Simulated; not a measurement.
Excited configurations of Es IV: one electron is placed in a higher orbital outside [Rn] 5f9. The ground configuration is [Rn] 5f10. Calculated with a radial shooting solver on a logarithmic mesh with Libxc functionals: Dirac Kohn-Sham, PBE, spin-unpolarised, spherical densities, finite nucleus; open shells fill j = l - 1/2 first; Fermi nuclear charge, rms radius 5.85 fm (estimated from 0.836 A^(1/3) + 0.57 fm). Excitation = E - E(ground); binding = E(ion) - E, where the ion is the core of charge +4; n* = 4/sqrt(2 binding) in atomic units, and the quantum defect is n - n*.

outer orbital  excitation (eV)  binding (eV)     n*  quantum defect  <r> (bohr)
6d3/2                    9.883        30.647  2.665           3.335       2.208
6f5/2                   26.633        13.897  3.958           2.042       4.400
7s1/2                   10.594        29.936  2.697           4.303       2.890
7p1/2                   16.174        24.356  2.990           4.010       3.300
7d3/2                   25.334        15.196  3.785           3.215       4.860
7f5/2                   31.379         9.151  4.877           2.123       7.633

The Delta-SCF ionisation energy is 40.530 eV (NIST Atomic Spectra Database: 38.8 eV, semi-empirical). Self-interaction in the functional shifts the binding energies and quantum defects, so they are the method's values and not measured ones. Spin polarisation and multiplet splitting are left out, so open shells lie too high by an amount that depends on their filling.

Beside tabulated values, note that spin-unpolarised runs miss the spin-polarisation part of the exchange energy of open shells.

Run times: 8 timed runs behind this needed 0.26 to 0.31 s of wall time each (median 0.28 s), on one thread (processor not recorded).
